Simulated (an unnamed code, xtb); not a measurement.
# Relative energy of two structures of GaH3PSi

We compare I, `P[SiH][Ga]`, a doublet, with II, a doublet given by its coordinates. Both are isolated molecules in the gas phase, relaxed with PBE-D3(BJ)/def2-SVP; the shapes shown needn't be the lowest conformers.

I (Å):

| atom | x (Å) | y (Å) | z (Å) |
| --- | --- | --- | --- |
| Ga | -0.4825 | 1.9205 | 0.2966 |
| P | 0.7695 | -0.8679 | 0.2915 |
| Si | -1.2107 | -0.1606 | 1.3914 |
| H | 1.0930 | 0.0583 | -0.7748 |
| H | -1.8427 | 0.0917 | -0.0406 |
| H | 1.7655 | -0.3518 | 1.1936 |

II (Å):

```yaml
atoms:
  - { symbol: Ga, position_ang: [1.1835, 1.4992, 3.0894] }
  - { symbol: P, position_ang: [2.1758, 1.3949, 0.6454] }
  - { symbol: Si, position_ang: [0.1751, 0.4879, 0.5842] }
  - { symbol: H, position_ang: [0.1457, -1.0110, 0.4803] }
  - { symbol: H, position_ang: [-0.9743, 1.1348, -0.1389] }
  - { symbol: H, position_ang: [1.6078, 2.7215, 0.5139] }
```

Close contacts (Å): Ga1–P2 2.64, Ga1–Si3 2.88, P2–Si3 2.20, P2–H6 1.45, Si3–H4 1.50, Si3–H5 1.50.

Energies in hartree; the thermal terms are from PBE-D3(BJ)/def2-SVP harmonic frequencies (ideal gas, rigid rotor, one conformer each, 298.15 K, 1 atm) and include the zero-point energy:

|  | I | II |
| --- | --- | --- |
| E, CCSD(T)/def2-SVP | −2554.622608 | −2554.637250 |
| E, MP2/def2-SVP | −2554.568049 | −2554.585921 |
| E, MP2/def2-TZVPP | −2555.107538 | −2555.124758 |
| zero-point energy | 0.023972 | 0.023907 |
| H(298 K) − E | 0.030744 | 0.030701 |
| G(298 K) − E | −0.007213 | −0.007177 |

Correct the CCSD(T) difference for the basis set by the MP2 change, then work out ΔE, ΔE₀, ΔH and ΔG for I → II in kcal/mol (1 Eh = 627.51 kcal/mol) and the equilibrium ratio [II]/[I].

1. Differences II − I: CCSD(T) −0.014642, MP2 in the small set −0.017872, MP2 in the large set −0.017220 Eh.
2. ΔE = −0.014642 + (−0.017220 − (−0.017872)) = −0.013990 Eh = −8.78 kcal/mol.
3. ΔE₀ = ΔE + ΔZPE = −0.013990 + (−0.000065) Eh = −8.82 kcal/mol.
4. ΔH = ΔE + (−0.000043) Eh = −8.81 kcal/mol.
5. ΔG = ΔE + (+0.000036) Eh = −8.76 kcal/mol, so ΔS = (ΔH − ΔG)/T = −0.7 J/(mol K).
6. kT = 0.9442 mEh, so K = [II]/[I] = exp(−ΔG/kT) = exp(+14.78) ≈ 2.6 × 10^6.

Structure II is favoured at this temperature. An error of 1 kcal/mol in ΔG would change K by a factor of 5.4. Mirror images and further conformers aren't counted.

Other levels gave ΔE = −7.1 (PBE-D3(BJ)/def2-SVP); −13.1 (HF/def2-SVP); −11.2 (MP2/def2-SVP); −9.2 (CCSD(T)/def2-SVP) kcal/mol. Open shells are spin-unrestricted. The correlated steps freeze 19 core orbitals; the filled d shell of Ga is correlated, in a basis made for valence electrons. Programs: unnamed code.

Hardware: one thread of AMD EPYC (Zen 3). The unnamed code was a development build.
